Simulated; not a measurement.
Reactions of CH4BrClSi (`C[SiH](Cl)Br`).

Calculated with an electronic-structure code (gas phase, PBE0-D4/def2-TZVP geometries, no zero-point term in ΔE). CBS: MP2 limit from def2 TZ/QZ plus the TZ coupled-cluster correction, frozen cores. This one scheme is used for every species. Functionals use def2-TZVPP. B3LYP here is the variant with VWN-RPA as its local correlation; programs differ in this. Triplets are unrestricted, without spin–orbit coupling. For Br outer-core shells are correlated without core-valence functions, which leaves a few kJ/mol of doubt a bond. Scalar relativity is left out up to krypton. Each species was taken in one conformer, which may not be the lowest.

```csv
reaction,CCSD(T)/CBS(def2) (kJ/mol)
`C[SiH](Cl)Br` + `C=C` → `C=C[SiH](Cl)Br` + CH₄,?
`C[SiH](Cl)Br` → `CCl` + `[SiH]Br`,370
`C[SiH](Cl)Br` + NH₃ → `N[SiH](Cl)Br` + CH₄,?
`C[SiH](Cl)Br` → `Cl[Si]Br` + CH₄,152
`C[SiH](Cl)Br` + H₂O → `O[SiH](Cl)Br` + CH₄,-98
`C[SiH](Cl)Br` → `[CH2]` (triplet) + `Cl[SiH2]Br`,?
`C[SiH](Cl)Br` → HBr + `C[Si]Cl`,293
`C[SiH](Cl)Br` + `BS` → `BS[SiH](C)Cl` + HBr,43
`C[SiH](Cl)Br` + `NC[SiH2]N` → `CN[SiH2]CN` + `Cl[SiH2]Br`,100
`C[SiH](Cl)Br` → `ClBr` + `C[SiH]`,570
```

Problem. Fill in the missing values. (An estimate is asked.)

Solution. The program gave: `C[SiH](Cl)Br` + `C=C` → `C=C[SiH](Cl)Br` + CH₄: -4.3 kJ/mol; `C[SiH](Cl)Br` + NH₃ → `N[SiH](Cl)Br` + CH₄: -57.1 kJ/mol; `C[SiH](Cl)Br` → `[CH2]` (triplet) + `Cl[SiH2]Br`: +492.6 kJ/mol.

Largest T1 diagnostic: 0.015, for `BS`.

Wall-clock times of runs on species here (2 to 15 atoms): PBE0-D4/def2-TZVPP single point (21 runs), 0.2 to 4.8 s each; PBE0-D4/def2-TZVP vibrational analysis (19 runs), 0.8 s to 2.5 min each. They ran on 2 to 4 threads of various AMD EPYC, Arm Neoverse and Intel Xeon processors (where recorded). Some hosts were shared, so the times are rough. The program was a development build.
